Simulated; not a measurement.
`B[S][ZnH]` + CH₃NH₂ → `C[NH][ZnH]` + `BS` at 500 K and 1 bar (ligand exchange at a Zn–S bond).

Isolated molecules relaxed with PBE0-D4/def2-TZVP; ΔE leaves out vibrations. CCSD(T)/CBS is the MP2 limit (def2-TZVPP, def2-QZVPP) plus CCSD(T) − MP2 in def2-TZVPP, frozen cores. This one scheme is used for every species. Scalar relativity is left out up to krypton.

| species | CCSD(T)/CBS energy (Eh) | H − E (kJ/mol) | S (J/(mol·K)) |
| --- | --- | --- | --- |
| `B[S][ZnH]` | -2202.78318 | 108.1 | 349.0 |
| CH₃NH₂ | -95.75281 | 191.8 | 270.3 |
| `C[NH][ZnH]` | -1874.12279 | 190.1 | 349.9 |
| `BS` | -424.38198 | 102.0 | 273.9 |

H − E and S are ideal-gas, rigid-rotor, harmonic terms from PBE0-D4/def2-TZVP. 1 Eh = 2625.50 kJ/mol, R = 8.31446 J/(mol·K).

**Question.** By hand: ΔE, ΔH, ΔS and ΔG.

**Answer.** ΔE = (-1874.12279) + (-424.38198) − (-2202.78318) − (-95.75281) = 0.03122 Eh = 82.0 kJ/mol. Δ(H − E) = 190.1 + 102.0 − 108.1 − 191.8 = -7.8, so ΔH = 74.2 kJ/mol. ΔS = 349.9 + 273.9 − 349.0 − 270.3 = 4.5 J/(mol·K). ΔG = 74.2 − 500 × (4.5)/1000 = 72.0 kJ/mol.

**Question.** By hand: the equilibrium constant, and the temperature at which ΔG would vanish if ΔH and ΔS stayed fixed.

**Answer.** log₁₀ K = −ΔG/(RT ln 10) = -7.5. ΔG = 0 at ΔH/ΔS = 16489 K, far beyond where these terms or the molecules hold.

The number of gas molecules stays the same, so ΔS is small and ΔH decides. A doubt of 5 kJ/mol in ΔE shifts log₁₀ K by 0.5 here. These are equilibria of isolated gas molecules and say nothing of rates. Largest T1 diagnostic: 0.017 (customary marks: 0.02 for closed shells, 0.045 for open ones).

Wall times of runs on species here (5 to 8 atoms): PBE0-D4/def2-TZVPP single point (4 runs), 0.55 to 2.5 s each; CCSD(T)/def2-TZVPP single point (2 runs), 1.5 to 7 s each; MP2/def2-QZVPP single point, 4.9 s; PBE0-D4/def2-TZVP relaxation (4 runs), 4.1 to 28 s each; CCSD(T)/def2-QZVPP single point, 12 s; PBE0-D4/def2-TZVP vibrational analysis (4 runs), 8 to 59 s each. They ran on 2 threads of AMD EPYC 7R13 or Intel Xeon Platinum 8581C (where recorded). Some hosts were shared, and the program was a development build.
